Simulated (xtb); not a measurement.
C3H10B3O3, charge +1, singlet, geometry from GFN2-xTB; GFN2-xTB (xtb 6.7.1).

Starting point, a job that works:

xtb was given this input:
```
$ xtb mol.xyz --gfn 2 --chrg 1 --uhf 0 --json

# file mol.xyz
19

C      1.55017480     2.52376653     0.43186327
B      0.74441431     1.20639358     0.21146577
O     -0.63297883     1.19769932     0.08470926
B     -1.40764061     0.15281059    -0.10721144
C     -2.96598204     0.14797066    -0.23653381
O     -0.69256398    -1.12749516    -0.19046388
B      0.76911319    -1.19419293    -0.06915601
C      1.46627084    -2.58911906    -0.18322750
O      1.35348684    -0.03089726     0.11833668
H      1.62532102     3.08286401    -0.50051865
H      2.56270630     2.34106553     0.77664846
H      1.05399689     3.19003835     1.13286680
H     -3.43049075     0.35078071     0.72812695
H     -3.30896210     0.94805819    -0.88868509
H     -3.38149943    -0.78580665    -0.60502846
H     -1.19421256    -1.94211873    -0.32808476
H      0.78690927    -3.43516332    -0.12737374
H      2.22242057    -2.71480915     0.58851612
H      2.00804252    -2.67012884    -1.12522737
```

It converges to -27.24519 Eh.

Edit:
```diff
-$ xtb mol.xyz --gfn 2 --chrg 1 --uhf 0 --json
+$ xtb mol.xyz --gfn 2 --chrg 1 --uhf 1 --json
```

Question: Predict the outcome of the edited job.

Answer: --uhf was given the multiplicity, not the number of unpaired electrons. The program accepts it and gives the same energy as the correct input, -27.24519 Eh, so here the slip does no harm.

Edit:
```diff
-C      1.55017480     2.52376653     0.43186327
-B      0.74441431     1.20639358     0.21146577
-O     -0.63297883     1.19769932     0.08470926
-B     -1.40764061     0.15281059    -0.10721144
-C     -2.96598204     0.14797066    -0.23653381
-O     -0.69256398    -1.12749516    -0.19046388
-B      0.76911319    -1.19419293    -0.06915601
-C      1.46627084    -2.58911906    -0.18322750
-O      1.35348684    -0.03089726     0.11833668
-H      1.62532102     3.08286401    -0.50051865
-H      2.56270630     2.34106553     0.77664846
-H      1.05399689     3.19003835     1.13286680
-H     -3.43049075     0.35078071     0.72812695
-H     -3.30896210     0.94805819    -0.88868509
-H     -3.38149943    -0.78580665    -0.60502846
-H     -1.19421256    -1.94211873    -0.32808476
-H      0.78690927    -3.43516332    -0.12737374
-H      2.22242057    -2.71480915     0.58851612
-H      2.00804252    -2.67012884    -1.12522737
+C     2.92940582    4.76922754    0.81610330
+B     1.40673917    2.27975346    0.39961239
+O    -1.19615663    2.26332369    0.16007730
+B    -2.66005523    0.28877016   -0.20260026
+C    -5.60489375    0.27962402   -0.44698412
+O    -1.30875625   -2.13065706   -0.35992457
+B     1.45341329   -2.25669758   -0.13068592
+C     2.77085031   -4.89272593   -0.34624979
+O     2.55771944   -0.05838736    0.22362392
+H     3.07141159    5.82576866   -0.94584317
+H     4.84281304    4.42397269    1.46765288
+H     1.99176546    6.02829881    2.14080799
+H    -6.48268799    0.66287947    1.37596052
+H    -6.25303213    1.79157033   -1.67937143
+H    -6.39010781   -1.48495936   -1.14333809
+H    -2.25673467   -3.67007250   -0.61999034
+H     1.48704301   -6.49151787   -0.24070148
+H     4.19976621   -5.13024577    1.11213429
+H     3.79465041   -5.04581223   -2.12637156
```

Question: What does the program do after this edit?

Answer: Coordinates in bohr were typed where the program reads ångström. The run ends without an error, but with the wrong result: -24.34603 Eh against -27.24519 Eh for the correct input (2.90 Eh). Signs: gap 0.27 eV in place of 4.88 eV; gradient norm 0.220 Eh/bohr in place of 0.000 Eh/bohr.

Edit:
```diff
-$ xtb mol.xyz --gfn 2 --chrg 1 --uhf 0 --json
+$ xtb mol.xyz --gfn 2 --chrg 1 --uhf 0 --iterations 3 --json
```

Question: Predict the outcome of the edited job.

Answer: --iterations 3 is too few SCF cycles. The run doesn't converge: `-1- scf: Self consistent charge iterator did not converge`.

Edit:
```diff
 # file mol.xyz
-19
+18
```

Question: Predict the outcome of the edited job.

Answer: The first line of the XYZ file counts one atom too few. The run ends without an error, but with the wrong result: -26.63668 Eh against -27.24519 Eh for the correct input (381.8 kcal/mol). Signs: gap 3.75 eV in place of 4.88 eV; gradient norm 0.062 Eh/bohr in place of 0.000 Eh/bohr.
